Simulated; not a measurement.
```yaml
crystal:
  periodic: [false, false, false]
  atoms:
    - {symbol: O, position_ang: [-1.074070, 1.200955, -1.016473]}
    - {symbol: Ga, position_ang: [0.020126, 0.568751, 0.248851]}
    - {symbol: C, position_ang: [0.415868, -1.351333, 0.035583]}
    - {symbol: S, position_ang: [1.359671, -2.122424, 1.091008]}
    - {symbol: H, position_ang: [-1.287862, 2.132778, -0.938426]}
    - {symbol: H, position_ang: [0.572132, 1.483713, 1.382086]}
    - {symbol: H, position_ang: [-0.005856, -1.912440, -0.802629]}
basis:
  gaussian: {orbitals: x2c-TZVPPall}
hamiltonian: {xc: {name: M06-2X}}
accuracy: high
output: {forces: true}
```

```sh
$ dft run in.yaml --threads 2 --pin off --events-out ev --progress --plain --max-ram 4352MiB
```

It prints (some lines left out):

```
Error: YAML parse error: error: line 13 column 19: hamiltonian.xc: no functional is named "M06-2X"; the names, which are not case-sensitive, are SVWN5, SPW92, PBE, PBE0, PBEsol, revPBE, revPBE0, RPBE, rPW86-PBE, HSE06, wPBEh, LC-wPBE, HISS, HF, BLYP, B3LYP, B3LYP5, BHLYP, CAM-B3LYP, r2SCAN, r2SCANh, r2SCAN0, r2SCAN50, B97, wB97, wB97X, wB97X-V, B97M-V, wB97M-V, B2PLYP, B2GP-PLYP, PBE0-DH, PBE-QIDH
11 | basis:
12 |   gaussian: {orbitals: x2c-TZVPPall}
13 | hamiltonian: {xc: {name: M06-2X}}
14 | accuracy: high
15 | output: {forces: true}
```

Q: Something in this input is off. What?

A: The method's name isn't one that the program takes here. The input was rejected before any iteration.

HSE06 is defined as in plane-wave codes.
